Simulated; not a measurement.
One group Y is varied and pulled off as a radical: football cage [(HSn)11(YSn)O14(OH)6]2+, six-coordinate site. All species are isolated molecules in the gas phase. Each species was relaxed from one start; no search for lower structures was made at this level. In the def2 sets, heavy atoms carry core potentials. Strings in code marks are SMILES.

Method: CAM-B3LYP-D3(BJ)/def2-SVP // PBE-D3(BJ)/def2-SVP.

```tsv
species	LUMO (eV)	HOMO (eV)
group removed as a radical	–	–
Y = methyl (football cage [(HSn)11(methylSn)O14(OH)6]2+, six-coordinate site)	-6.44	-14.45
Y = tert-butyl	-6.38	-13.40
Y = vinyl (football cage [(HSn)11(vinylSn)O14(OH)6]2+, six-coordinate site)	-6.44	-14.15
Y = benzyl	…	-12.36
Y = trifluoromethyl	…	-14.60
```

Q: Fill in the missing entries.

A: 
- Y = benzyl, LUMO (eV): -6.33
- Y = trifluoromethyl, LUMO (eV): -6.63
